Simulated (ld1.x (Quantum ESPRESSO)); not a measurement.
**Before and after: TM potential for polonium**

| Quantity | Value |
| --- | --- |
| Element | polonium |
| Generator | ld1.x (Quantum ESPRESSO) 7.5 |
| Type | norm-conserving Troullier–Martins (Kleinman–Bylander form) |
| Functional | PBE |
| Relativity | fully relativistic |
| Frozen core | [Xe] 4f14 |
| Valence charge | 16 |
| Reference configuration | 5d10 6s2 6p3.5 (charge +0.5) |
| Partial waves | 6s (bound): rc 1.85 bohr; 6p (bound): rc 2.30 bohr; 5d (bound): rc 1.85 bohr |
| Local potential | all-electron potential smoothed inside 1.45 bohr (lloc = -2) |
| Core correction | Bessel-smoothed model core inside 1.30 bohr |

Open shells are filled in proportion to 2j + 1 (rel_dist='average').

Change: local potential the s channel.

Cutoffs: the cutoffs (Ry, on a coarse ladder) from which the occupation-weighted sum of valence levels, in a spherical-Bessel basis at the reference potential, stays within 10 and 1 mRy of its value at 400 Ry; they do not see the model core or the augmentation charge, which bear on the density cutoff. Errors are all-electron minus pseudo energies relative to the spin-unpolarised reference configuration.

Problem. How do hardness, ghosts and transferability respond?

Solution. The potential gets neither clearly harder nor softer (60 Ry and 100 Ry → 60 Ry and 100 Ry); the bound ghost in s disappears; of the 7 tests that both files solve, the error grows in 1 and shrinks in 6 by more than 15 % and 0.3 meV (median size 9.6 → 2.5 meV); the range in which the s phases agree narrows (upper end 3.5 → 2.3); the range in which the p1/2 phases agree widens (upper end 1.0 → 3.4). In the separable form a ghost depends on how the local part lies against the semilocal potential of the channel, so the choice of the local part can create or remove one.

```tsv
quantity	base	changed
cutoff, loose	60 Ry	60 Ry
cutoff, tight	100 Ry	100 Ry
bound ghosts	s	none
error for 5d10 6s2 6p4, meV [ΔE -3.77 eV]	+1.5	+0.5
error for 5d10 6s2 6p3, meV [ΔE 5.61 eV]	+1.6	+0.4
error for 5d10 6s2 6p2, meV [ΔE 22.81 eV]	+15	+3.6
error for 5d10 6s0 6p6, meV [ΔE 18.87 eV]	-12	-28
error for 5d10 6s2 6p4.3, meV [ΔE -5.21 eV]	+3.4	+1.1
error for 5d10 6s1 6p4, meV [ΔE 17.48 eV]	+9.6	-2.5
error for 5d10 6s2 6p1, meV [ΔE 48.56 eV]	+26	+5.3
s: phases at 2.49 bohr within 0.05 rad from the reference energy up to (Ry; the scan ends near 5)	3.5	2.3
p1/2: phases at 2.49 bohr within 0.05 rad from the reference energy up to (Ry; the scan ends near 5)	1.0	3.4
p3/2: phases at 2.49 bohr within 0.05 rad from the reference energy up to (Ry; the scan ends near 5)	0.2	3.3
d3/2: phases at 2.49 bohr within 0.05 rad from the reference energy up to (Ry; the scan ends near 5)	to the end of the scan	0.0
d5/2: phases at 2.49 bohr within 0.05 rad from the reference energy up to (Ry; the scan ends near 5)	to the end of the scan	0.2
```

 A true bound ghost makes a file unfit for plane-wave use even where its test errors are small: the radial tests pick states by their node count and pass the ghost by.

Timing: two timed runs behind this needed 2.2 s of wall time each, on one thread (processor not recorded).
